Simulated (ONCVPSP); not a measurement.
PBEsol ONCV dataset for Ac, fully relativistic all-electron reference.

- Element: actinium
- Generator: ONCVPSP 4.0.1
- Type: optimised norm-conserving Vanderbilt (ONCV)
- Functional: PBEsol
- Relativity: fully relativistic
- Frozen core: [Xe] 4f14 5d10
- Valence charge: 11
- Reference configuration: 6s2 6p6 6d1 7s1.75 7p0.25
- Partial waves: 6s+7s: rc 2.60 bohr, ncon 3, nbas 6, qcut 4.7 1/bohr, 2 projectors; 6p+7p: rc 3.25 bohr, ncon 4, nbas 8, qcut 4.7 1/bohr, 2 projectors; 6d: rc 3.35 bohr, ncon 3, nbas 7, qcut 2.5 1/bohr, 2 projectors, debl 1 Ha; f scattering state at 0.07 Ha: rc 3.15 bohr, ncon 4, nbas 8, qcut 3.6 1/bohr, 3 projectors, debl 3.9 Ha
- Local potential: polynomial inside 1.95 bohr (lpopt 5, dvloc0 2 Ha)
- Core correction: Teter function, fcfact 4.25, rcfact 1.1

Open shells are filled in proportion to 2j + 1.

In the f channel the program set the typed energies aside and used -0.001, 3.899, 7.799 Ha (j = l + 1/2; the other j can differ).

Results:

```
Cutoffs needed             : 7.3 Ha and 16 Ha (the cutoffs (Ha) at which the residual kinetic energy of the hardest occupied pseudo-wave falls to 1 and 0.1 mHa per electron) The cutoffs count occupied waves only; projector 3 of the f channel, the hardest unoccupied one, needs 44 Ha at the loose tolerance.
Ghost test                 : ghosts flagged at negative energy: d5/2 at -14.4 eV; GHOST(+) flagged for s at 86.8 eV; a true bound ghost makes a file unfit for plane-wave use
Largest excitation error   : -6.1 meV (all-electron minus pseudo) for 6s2 6p6 6d1 7s0 7p0, out of 4 test configurations
rms error of d²Exc/dni dnj : 5.16 mHa without and 3.37 mHa with the model core
```

Generation and tests took about 11 s on one core of a shared server CPU.
